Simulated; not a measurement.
A nudged elastic band was laid between two geometries of AlF4GeH3O (10 atoms, charge 0, multiplicity 1).

Computed with RKS PBE-D4/def2-SVP.

```json
{
 "movable images": "9",
 "climbing image": "yes",
 "spring": "5.0 eV/Å²",
 "optimiser": "quadratic models (default)",
 "start path": "through a guess of the saddle point",
 "force threshold": "0.03 eV/Å",
 "iteration limit": "60",
 "end points": "relaxed"
}
```

First end point:

```xyz
10
Properties=species:S:1:pos:R:3
Ge -0.240 0.194 0.238
F 0.431 0.708 1.771
F 0.944 -0.961 -0.258
F -0.323 1.702 -0.598
F -1.426 -0.558 -1.236
O -1.788 -0.434 1.080
Al -2.893 -1.148 -0.330
H -2.913 -2.733 -0.229
H -4.138 -0.189 -0.555
H -1.791 -0.319 2.049
```

Last end point:

```xyz
10
Properties=species:S:1:pos:R:3
Ge -0.269 -0.084 -0.289
F -0.393 0.816 2.086
F 1.032 -0.959 0.428
F 0.092 1.580 -0.563
F -0.414 -0.760 -1.883
O -1.847 -0.364 0.467
Al -3.305 -1.242 0.029
H -3.339 -2.090 -1.313
H -4.453 -1.073 1.112
H -1.243 0.437 1.859
```

Task: Which bonds break or form, and what moves?

Result: Bonds broken: Ge1–F2, F5–Al7, O6–H10. Bonds formed: F2–H10. AlF4GeH3O becomes AlF3GeH2O + FH.

Task: Give the energies along the band, and the barrier.

Result: The forces met the threshold. The highest image is number 7 of 0 to 10, 134.4 kJ/mol above the first end and 1.3 kJ/mol above the last; the last end lies 133.2 kJ/mol above the first. A vibrational analysis at the climbing image gives one clearly imaginary mode, 78i cm⁻¹: a first-order saddle point. The orbitals stay closed-shell, which can raise the energy where a bond breaks towards radicals; this wasn't checked here.

```tsv
image	path coordinate (Å)	energy (kJ/mol)	Ge1–F2 (Å)	F5–Al7 (Å)	O6–H10 (Å)
0	0.00	0.0	1.75	1.82	0.98
1	0.42	3.4	1.76	1.83	0.98
2	0.85	29.3	1.80	1.87	1.00
3	1.27	87.2	1.95	1.94	1.16
4	1.69	102.7	2.19	2.07	1.56
5	2.11	123.5	2.28	2.44	1.61
6	2.54	132.9	2.36	2.84	1.67
7	2.96	134.4	2.45	3.15	1.70
8	3.43	133.9	2.50	3.34	1.71
9	3.90	133.4	2.52	3.44	1.71
10	4.37	133.2	2.54	3.50	1.72
```

Task: What is the geometry of the highest image?

Result: 
```xyz
10
Properties=species:S:1:pos:R:3:forces:R:3
Ge -0.337 -0.050 -0.232 0.00 0.00 0.00
F -0.240 0.718 2.092 0.00 0.00 0.00
F 0.981 -1.038 0.275 0.00 0.00 0.00
F 0.121 1.589 -0.509 0.00 0.00 0.00
F -0.742 -0.639 -1.829 0.00 0.00 0.00
O -1.889 -0.290 0.595 0.00 0.00 0.00
Al -3.255 -1.230 -0.023 0.00 0.00 0.00
H -2.966 -2.632 -0.705 0.00 0.00 0.00
H -4.667 -0.588 0.319 0.00 0.00 0.00
H -1.145 0.424 1.949 0.00 0.00 0.00
```

Run time: 8.8 min on 4 threads of Arm Neoverse V1 (shared host), peak memory 0.22 GiB.
